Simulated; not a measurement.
Isoelectronic series with 12 electrons, all held in the configuration [Ne] 3s2, which need not be the ground one along the series. Method: scalar-relativistic Kohn-Sham, LDA (Slater exchange, Perdew-Wang correlation), spin-polarised, spherical densities, finite nucleus; Fermi nuclear charge, rms radius of each element as measured or else 0.836 A^(1/3) + 0.57 fm; computed with a radial shooting solver on a logarithmic mesh with Libxc functionals. Total energies (hartree) and mean radii <r> (bohr):

ion,E (hartree),3s,2p,2s
Mg,-199.45615,3.132,0.6908,0.7008
Ca8+,-656.49094,0.9983,0.3239,0.3621
Ni16+,-1390.88218,0.6169,0.2119,0.2421
Kr24+,-2409.60160,0.4461,0.1571,0.1808
Ru32+,-3722.95714,0.3480,0.1245,0.1433
Te40+,-5344.91463,0.2838,0.1027,0.1179
Nd48+,-7293.8881,0.2383,0.08711,0.09943
Er56+,-9593.8340,0.2041,0.07535,0.08525
Os64+,-12276.2687,0.1773,0.06614,0.07394
Po72+,-15382.7459,0.1555,0.05871,0.06461
U80+,-18968.6449,0.1373,0.05256,0.05670
Fm88+,-23112.9845,0.1216,0.04738,0.04982
Hs96+,-27925.3894,0.1078,0.04295,0.04369
Lv104+,-33566.2073,0.09544,0.03910,0.03811

Time and hardware: 14 timed runs behind this needed 0.12 to 0.19 s of wall time each (median 0.16 s), on one thread (processor not recorded).
